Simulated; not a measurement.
```yaml
crystal:
  periodic: [false, false, false]
  atoms:
    - {symbol: O, position_ang: [3.291107, -0.421632, -1.007805]}
    - {symbol: C, position_ang: [2.228212, -0.320692, -0.451747]}
    - {symbol: O, position_ang: [1.061790, -0.028485, -1.019905]}
    - {symbol: B, position_ang: [0.000098, 0.000622, 0.000187]}
    - {symbol: O, position_ang: [0.670059, -0.312057, 1.273782]}
    - {symbol: C, position_ang: [1.968903, -0.508637, 1.066228]}
    - {symbol: O, position_ang: [2.794541, -0.781977, 1.898539]}
    - {symbol: O, position_ang: [-1.065251, -0.970294, -0.301792]}
    - {symbol: C, position_ang: [-2.230620, -0.341125, -0.423119]}
    - {symbol: O, position_ang: [-3.295780, -0.845888, -0.667646]}
    - {symbol: C, position_ang: [-1.966559, 1.169978, -0.191519]}
    - {symbol: O, position_ang: [-2.790202, 2.047300, -0.223801]}
    - {symbol: O, position_ang: [-0.666286, 1.312895, 0.048587]}
basis:
  gaussian: {orbitals: def2-TZVPD}
total_charge: -1
magnetization: {spin_polarized: true, initial_magnetization: 2}
hamiltonian: {xc: pbe0, dispersion: d4}
scf: {omitted_lower_state_checks: [starts]}
output: {orbitals: {seedname: orbitals}}
```

```sh
$ dft run in.yaml --threads 4 --pin off --events-out ev --progress --plain --max-ram 6963MiB
```

Does this run fit into the memory that it is given?

No. It has 505 basis functions, and the program plans for 8 GiB where 7 GiB are given.

The PBE0-D4/def2-TZVPD single point behind this (13 atoms in its input) lasted 13 s of wall time on 4 threads of Arm Neoverse V2. The host was shared, so the time is rough. The program was a development build.
